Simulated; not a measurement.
Reactions of CH7AlGe (`[AlH2][CH2][GeH3]`).

Isolated molecules relaxed with PBE0-D4/def2-TZVP; ΔE leaves out vibrations. CBS: MP2 limit from def2 TZ/QZ plus the TZ coupled-cluster correction, frozen cores. This one scheme is used for every species, atoms too. DFT in def2-TZVPP. No spin–orbit coupling; open shells (•) take unrestricted orbitals. Spin–orbit coupling would lower the free atoms: a little for Al, C; clearly for Ge. def2 core potentials past Kr. For Ge, Sn outer-core shells are correlated without core-valence functions, so the limit isn't a true one: a few kJ/mol of doubt a bond, and 10 to 20 or more in all where bonds break to atoms. Scalar relativity is left out up to krypton. Each species was taken in one conformer, which may not be the lowest. Close contacts that the SMILES don't draw, and that count in the energies: Al···F 2.00 Å in `FC[S][AlH2]`.

```tsv
reaction	CCSD/CBS(def2) (eV)	ωB97X-V (eV)	HF/CBS(def2) (eV)
`[AlH2][CH2][GeH3]` → Al• + C• + Ge• + 7 H•	30.24	30.56	23.05
`[AlH2][CH2][GeH3]` + `C#CCBCC` → `CC[BH][AlH2]` + `C#CC[CH2][GeH3]`	0.99	0.98	0.93
`[AlH2][CH2][GeH3]` + `C[S][SnH3]` → `[AlH2][S][SnH3]` + `C[CH2][GeH3]`	-1.37	-1.34	-1.40
`[AlH2][CH2][GeH3]` + silanol → `O[SiH2][CH2][GeH3]` + `[AlH3]`	0.02	0.00	0.03
`[AlH2][CH2][GeH3]` + CH₃OH → `CO[CH2][AlH2]` + GeH₄	1.03	0.89	0.87
`[AlH2][CH2][GeH3]` → `[AlH2][GeH3]` + `[CH2]` (triplet)	4.51	4.71	3.07
`[AlH2][CH2][GeH3]` + `CC(O)O` → `CC(O)[O][AlH2]` + `[CH3][GeH3]`	-1.32	-1.34	-1.43
`[AlH2][CH2][GeH3]` + `FCS` → `FC[S][AlH2]` + `[CH3][GeH3]`	-1.18	-1.20	-1.16
`[AlH2][CH2][GeH3]` + `C#[C][AlH][CH3]` → `C#[C][AlH][GeH3]` + `C[CH2][AlH2]`	0.32	0.30	0.29
`[AlH2][CH2][GeH3]` + `O[SiH](O)F` → `O[SiH](F)[O][GeH3]` + `[CH3][AlH2]`	-0.43	-0.49	-0.67
```

Problem. Give the CCSD(T)/CBS values in the same order. (Best estimate.)

Solution. The calculation gave: 30.51, 1.01, -1.37, 0.02, 1.03, 4.64, -1.31, -1.20, 0.34, -0.41 eV.

Largest T1 diagnostic: 0.018, for Al•.

Wall-clock times of runs on species here (3 to 15 atoms): PBE0-D4/def2-TZVPP single point (26 runs), 0.35 to 16 s each on 2 to 4 threads, plus one NVIDIA H100 GPU for one of the runs; PBE0-D4/def2-TZVP vibrational analysis (24 runs), 1.9 s to 4.9 min each on 2 to 4 threads. They ran on various AMD EPYC, Arm Neoverse and Intel Xeon processors (where recorded). Some hosts and some GPUs were shared, so the times are rough. The program was a development build.
